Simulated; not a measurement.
Compare A (`BC[SiH](C)F`) with its isomer B (`B[SiH](F)CC`).

Program: an electronic-structure code. Geometries: PBE0-D4/def2-TZVP. ΔE: electronic, gas phase. CBS: MP2 limit from def2 TZ/QZ plus the TZ coupled-cluster correction, frozen cores. DFT in def2-TZVPP. B3LYP here is the variant with VWN-RPA as its local correlation; programs differ in this. One conformer a species, not always the lowest.

A:

Z-matrix (Å, degrees):
```
C
Si 1 1.878
B 1 1.533 2 110.5
H 1 1.096 2 103.5 3 -122.5
H 1 1.095 2 103.4 3 122.4
F 2 1.606 1 106.7 3 178.8
C 2 1.852 1 112.7 3 59.7
H 2 1.485 1 110.5 3 -65.7
H 3 1.198 1 120.9 2 87.3
H 3 1.199 1 120.7 2 -89.2
H 7 1.094 2 110.1 1 -65.5
H 7 1.092 2 111.1 1 174.7
H 7 1.093 2 111.2 1 54.0
```

B:

```xyz
13

B    -1.055   -1.643   -1.688
Si   -0.823   -0.003   -0.560
F    -0.780    1.344   -1.447
C     0.736   -0.059    0.475
C     0.940    1.189    1.332
H    -1.112   -2.712   -1.150
H    -1.146   -1.626   -2.880
H    -2.009    0.134    0.339
H     0.676   -0.956    1.103
H     1.596   -0.211   -0.187
H     1.861    1.125    1.917
H     1.001    2.088    0.715
H     0.112    1.329    2.032
```

(1) Which isomer does CCSD(T)/CBS put lower? Give the gap. (Estimate.)

(2) Give E(B) − E(A) in kcal/mol with ωB97M-V, B2PLYP, HF/def2-TZVPP, r2SCAN-D4, B3LYP, CCSD/def2-TZVPP, PBE-D4. (An estimate is asked.)

Largest T1 diagnostic: 0.011.

Answers

(1) The program gave: A, by 26.1 kcal/mol.

(2) Computed: ωB97M-V 27.6, B2PLYP 26.3, HF/def2-TZVPP 24.4, r2SCAN-D4 27.4, B3LYP 25.4, CCSD/def2-TZVPP 25.4, PBE-D4 25.3. None reverses the order clearly.

In def2-TZVPP, CCSD(T) changes the Hartree–Fock value by +1.3 kcal/mol (the triples alone add +0.4 kcal/mol) and MP2 changes it by +3.4 kcal/mol.

Wall times of runs on species here (13 atoms): PBE-D4/def2-TZVPP single point (2 runs), 2.5 to 3 s each; PBE0-D4/def2-TZVPP single point (2 runs), 2.7 to 4.2 s each; r2SCAN-D4/def2-TZVPP single point (2 runs), 4.1 to 6 s each; wB97M-V/def2-TZVPP single point (2 runs), 11 to 15 s each; PBE0-D4/def2-TZVP relaxation (2 runs), 27 to 49 s each; CCSD(T)/def2-TZVPP single point (2 runs), 3.1 to 4.1 min each. They ran on 4 threads of Arm Neoverse V1 or Arm Neoverse V2. The hosts were shared, and the program was a development build.
